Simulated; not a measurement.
Pm+, 60 electrons, occupied as [Xe] 4f5 6s1.

All-electron calculation, scalar-relativistic Kohn-Sham, PBE, spin-polarised, spherical densities, finite nucleus; open shells are filled with parallel spins first (spin-orbit coupling, left out, can overturn this in heavy ions); Fermi nuclear charge, rms radius 4.962 fm. Program: a radial shooting solver on a logarithmic mesh with Libxc functionals.

Energy parts (eV):
| part | energy |
|---|---|
| total | -272655.94 |
| kinetic | 290781.71 |
| electron-nucleus | -662613.19 |
| Hartree | 105398.35 |
| exchange-correlation | -6222.81 |

Orbitals (lengths in bohr, moments of r in powers of bohr):
1s up: occ. 1; eigenvalue (eV) -45023.10; <1/r> 67.42
1s down: occ. 1; eigenvalue (eV) -45023.10; <1/r> 67.42
2s up: occ. 1; eigenvalue (eV) -7324.759; <1/r> 15.59
2s down: occ. 1; eigenvalue (eV) -7324.738; <1/r> 15.59
2p up: occ. 3; eigenvalue (eV) -6542.204; <1/r> 14.67
2p down: occ. 3; eigenvalue (eV) -6542.189; <1/r> 14.67
3s up: occ. 1; eigenvalue (eV) -1601.973; <1/r> 5.693
3s down: occ. 1; eigenvalue (eV) -1600.538; <1/r> 5.697
3p up: occ. 3; eigenvalue (eV) -1356.195; <1/r> 5.373
3p down: occ. 3; eigenvalue (eV) -1354.768; <1/r> 5.377
3d up: occ. 5; eigenvalue (eV) -1019.089; <1/r> 5.099
3d down: occ. 5; eigenvalue (eV) -1017.988; <1/r> 5.103
4s up: occ. 1; eigenvalue (eV) -324.3906; <1/r> 2.386
4s down: occ. 1; eigenvalue (eV) -320.6331; <1/r> 2.386
4p up: occ. 3; eigenvalue (eV) -243.7685; <1/r> 2.196
4p down: occ. 3; eigenvalue (eV) -239.9928; <1/r> 2.197
4d up: occ. 5; eigenvalue (eV) -129.8773; <1/r> 1.923
4d down: occ. 5; eigenvalue (eV) -126.0809; <1/r> 1.923
5s up: occ. 1; eigenvalue (eV) -48.7256; <1/r> 0.9225
5s down: occ. 1; eigenvalue (eV) -46.3470; <1/r> 0.9086
5p up: occ. 3; eigenvalue (eV) -29.3463; <1/r> 0.7767
5p down: occ. 3; eigenvalue (eV) -27.4689; <1/r> 0.7621
4f up: occ. 5; eigenvalue (eV) -9.2053; <1/r> 1.316
6s up: occ. 1; eigenvalue (eV) -8.6826; <1/r> 0.3209
5d up: occ. 0; eigenvalue (eV) -7.6707; <1/r> 0.4620
5d down: occ. 0; eigenvalue (eV) -6.4558; <1/r> 0.4558
4f down: occ. 0; eigenvalue (eV) -5.8945; <1/r> 1.270
6p up: occ. 0; eigenvalue (eV) -5.5541; <1/r> 0.2517

The highest occupied level is 6s up at -8.683 eV. Spin moment in Bohr magnetons: 6. The spin density at the nucleus is 26.07 e/bohr^3 (1s 0.11, 2s -0.35, 3s -8.13, 4s -0.19, 5s 8.83, 6s 25.80).

Run on one thread of a shared host, so times are rough (Arm Neoverse V2): 0.28 s of CPU time, 0.28 s wall, 16 iterations on 2360 mesh points.
